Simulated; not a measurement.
The numbers below are computed, except where a source is named.
All-electron atom: At+ in [Hg] 6p4. Code: a radial shooting solver on a logarithmic mesh with Libxc functionals. Model: Dirac Kohn-Sham, PBE, spin-unpolarised, spherical densities, point nucleus; open shells fill j = l - 1/2 first.

X-ray form factor f0, the Fourier transform of the density (f0(0) = 84):

sin(theta)/lambda (1/angstrom),f0 (electrons)
0.05,82.872
0.1,79.885
0.15,75.895
0.2,71.657
0.25,67.569
0.3,63.758
0.4,56.939
0.5,51.044
0.6,45.985
0.8,37.972
1,31.857
1.25,25.825
1.5,21.277
2,15.941

The run behind this took 0.2 s of wall time on one thread (processor not recorded).
